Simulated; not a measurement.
Born–Oppenheimer molecular dynamics of BrF$_{3}$H$_{2}$OSi (8 atoms, charge 0, multiplicity 1). It starts at the highest image of a converged band, a first-order saddle point between two minima.

All numbers below come from an electronic-structure code, RKS B3LYP-D4/def2-SVP.

- ensemble: NVE (velocity Verlet)
- time step: 0.5 fs
- steps asked: 200
- starting velocities drawn for: 100 K
- seed: 5678

Frames 5 fs apart, positions in Å, forces in eV/Å.

Velocities at 10 fs (Å/ps):

```
Si 0.32 -1.34 1.68
Br -0.44 0.40 -0.63
F 0.33 -0.56 -1.98
F 0.89 -2.59 0.95
F 0.71 2.27 -1.45
H 3.68 3.15 8.78
O -0.72 1.20 2.01
H -2.40 0.27 9.54
```

```xyz
8
Properties=species:S:1:pos:R:3:forces:R:3 time_fs=10 energy_less_start_eV=0.032 T=59
Si -0.470 -0.192 -0.490 -0.42 0.00 0.06
Br 2.186 -0.706 -0.357 -0.16 0.01 0.11
F -0.709 -1.754 -0.679 -0.17 -0.11 0.18
F -0.129 0.634 -1.791 0.14 0.47 -0.63
F -1.978 0.384 -0.188 0.70 -0.38 0.11
H 1.221 0.198 0.988 -0.12 -0.04 -0.14
O 0.150 0.401 1.043 -0.01 0.25 0.53
H -0.293 1.038 1.643 0.04 -0.20 -0.22
8
Properties=species:S:1:pos:R:3:forces:R:3 time_fs=15 energy_less_start_eV=0.037 T=52
Si -0.470 -0.199 -0.482 -0.10 0.18 -0.21
Br 2.184 -0.704 -0.360 -0.24 0.03 0.18
F -0.709 -1.757 -0.687 -0.22 -0.14 0.24
F -0.123 0.624 -1.790 0.10 0.39 -0.48
F -1.971 0.393 -0.194 0.57 -0.41 0.21
H 1.212 0.208 1.010 -0.16 -0.03 -0.14
O 0.147 0.408 1.058 0.29 -0.28 0.00
H -0.302 1.016 1.662 -0.24 0.24 0.20
8
Properties=species:S:1:pos:R:3:forces:R:3 time_fs=20 energy_less_start_eV=0.040 T=48
Si -0.470 -0.204 -0.475 0.45 0.24 -0.65
Br 2.180 -0.702 -0.362 -0.33 0.02 0.16
F -0.711 -1.763 -0.693 -0.24 -0.07 0.29
F -0.117 0.619 -1.795 0.00 0.21 -0.16
F -1.956 0.397 -0.198 0.19 -0.30 0.32
H 1.181 0.214 1.006 0.35 0.04 0.11
O 0.146 0.414 1.074 -0.70 0.10 0.17
H -0.336 1.011 1.691 0.27 -0.22 -0.25
8
Properties=species:S:1:pos:R:3:forces:R:3 time_fs=25 energy_less_start_eV=0.039 T=50
Si -0.467 -0.207 -0.474 0.87 0.20 -0.72
Br 2.176 -0.700 -0.364 -0.40 0.09 0.27
F -0.716 -1.769 -0.695 -0.18 0.08 0.31
F -0.110 0.617 -1.802 -0.06 0.07 0.05
F -1.938 0.397 -0.198 -0.22 -0.17 0.34
H 1.203 0.227 1.020 -0.25 0.05 0.03
O 0.138 0.419 1.090 0.39 -0.60 -0.54
H -0.342 0.994 1.701 -0.16 0.28 0.25
8
Properties=species:S:1:pos:R:3:forces:R:3 time_fs=30 energy_less_start_eV=0.022 T=72
Si -0.457 -0.208 -0.479 1.02 -0.08 -0.72
Br 2.171 -0.697 -0.365 -0.47 0.08 0.22
F -0.724 -1.774 -0.693 -0.13 0.24 0.31
F -0.104 0.616 -1.809 -0.09 0.08 0.05
F -1.924 0.394 -0.193 -0.33 -0.10 0.33
H 1.182 0.252 1.045 -0.21 0.05 0.10
O 0.133 0.417 1.102 0.00 -0.09 -0.02
H -0.350 1.002 1.727 0.21 -0.18 -0.27
8
Properties=species:S:1:pos:R:3:forces:R:3 time_fs=35 energy_less_start_eV=-0.014 T=118
Si -0.438 -0.210 -0.490 0.82 -0.36 -0.55
Br 2.164 -0.695 -0.366 -0.56 0.03 0.09
F -0.733 -1.776 -0.687 -0.09 0.30 0.27
F -0.100 0.615 -1.816 -0.10 0.21 -0.15
F -1.913 0.391 -0.185 -0.03 -0.14 0.25
H 1.134 0.287 1.095 0.49 -0.02 0.16
O 0.128 0.413 1.111 -0.39 -0.22 -0.19
H -0.337 1.000 1.726 -0.15 0.19 0.11
8
Properties=species:S:1:pos:R:3:forces:R:3 time_fs=40 energy_less_start_eV=-0.051 T=166
Si -0.412 -0.215 -0.506 0.36 -0.25 0.05
Br 2.156 -0.692 -0.366 -0.60 0.03 0.06
F -0.743 -1.775 -0.677 -0.01 0.18 0.17
F -0.096 0.618 -1.824 -0.06 0.33 -0.38
F -1.902 0.385 -0.173 0.42 -0.23 0.06
H 1.147 0.318 1.174 -0.56 -0.08 -0.16
O 0.120 0.406 1.119 0.58 0.12 0.41
H -0.342 1.018 1.724 -0.14 -0.08 -0.21
8
Properties=species:S:1:pos:R:3:forces:R:3 time_fs=45 energy_less_start_eV=-0.091 T=217
Si -0.383 -0.222 -0.521 0.12 -0.07 0.32
Br 2.145 -0.689 -0.366 -0.66 -0.03 -0.07
F -0.753 -1.771 -0.666 0.04 -0.05 0.07
F -0.093 0.624 -1.837 -0.09 0.32 -0.40
F -1.886 0.377 -0.161 0.78 -0.25 -0.07
H 1.093 0.332 1.231 0.71 -0.04 0.09
O 0.117 0.401 1.131 -0.85 0.18 0.17
H -0.383 1.028 1.687 -0.06 -0.06 -0.10
8
Properties=species:S:1:pos:R:3:forces:R:3 time_fs=50 energy_less_start_eV=-0.127 T=263
Si -0.353 -0.229 -0.534 0.01 0.27 0.50
Br 2.133 -0.686 -0.366 -0.66 -0.03 -0.09
F -0.763 -1.768 -0.653 0.14 -0.23 -0.05
F -0.092 0.635 -1.854 -0.11 0.12 -0.17
F -1.860 0.365 -0.149 0.81 -0.16 -0.20
H 1.111 0.339 1.292 -0.70 0.11 -0.12
O 0.107 0.397 1.146 0.57 -0.18 0.00
H -0.443 1.032 1.633 -0.06 0.11 0.12
8
Properties=species:S:1:pos:R:3:forces:R:3 time_fs=55 energy_less_start_eV=-0.156 T=301
Si -0.323 -0.235 -0.542 0.15 0.25 0.20
Br 2.119 -0.684 -0.367 -0.66 -0.06 -0.20
F -0.771 -1.768 -0.641 0.26 -0.24 -0.12
F -0.092 0.647 -1.874 -0.14 -0.14 0.18
F -1.825 0.352 -0.140 0.56 0.05 -0.22
H 1.053 0.370 1.345 0.75 0.18 0.27
O 0.099 0.392 1.162 -1.22 0.15 -0.11
H -0.498 1.040 1.592 0.31 -0.19 0.00
8
Properties=species:S:1:pos:R:3:forces:R:3 time_fs=60 energy_less_start_eV=-0.178 T=330
Si -0.291 -0.238 -0.549 0.17 0.06 -0.04
Br 2.103 -0.681 -0.368 -0.58 -0.06 -0.24
F -0.776 -1.770 -0.631 0.44 -0.08 -0.19
F -0.093 0.657 -1.891 -0.11 -0.35 0.43
F -1.782 0.339 -0.134 0.11 0.28 -0.25
H 1.052 0.437 1.428 -0.80 -0.03 -0.27
O 0.083 0.388 1.177 0.99 -0.01 0.36
H -0.518 1.035 1.571 -0.23 0.19 0.20
8
Properties=species:S:1:pos:R:3:forces:R:3 time_fs=65 energy_less_start_eV=-0.180 T=332
Si -0.258 -0.241 -0.557 0.09 -0.26 -0.17
Br 2.084 -0.679 -0.370 -0.46 -0.07 -0.30
F -0.775 -1.774 -0.623 0.60 0.09 -0.23
F -0.096 0.663 -1.904 -0.02 -0.43 0.48
F -1.738 0.330 -0.131 -0.34 0.47 -0.25
H 0.980 0.507 1.484 0.87 0.02 0.18
O 0.072 0.385 1.196 -0.76 0.46 0.43
H -0.554 1.037 1.573 0.03 -0.28 -0.14
```

Of the whole run (100 fs, mean temperature of the second half 295 K): The conserved energy stayed within 0.021 meV per atom of its start (net change 0.0061 meV per atom), so the integration is sound. The kinetic energy rose, since the run started high on the potential surface and went downhill. A run of 0.1 ps of so small a system gives no equilibrium averages. The orbitals stay closed-shell, which can raise the energy where a bond breaks towards radicals; this wasn't checked here.

Time of the run: 5.5 min on 2 threads of INTEL(R) XEON(R) PLATINUM 8581C CPU @ 2.30GHz (Emerald Rapids) (shared host), peak memory 0.33 GiB.
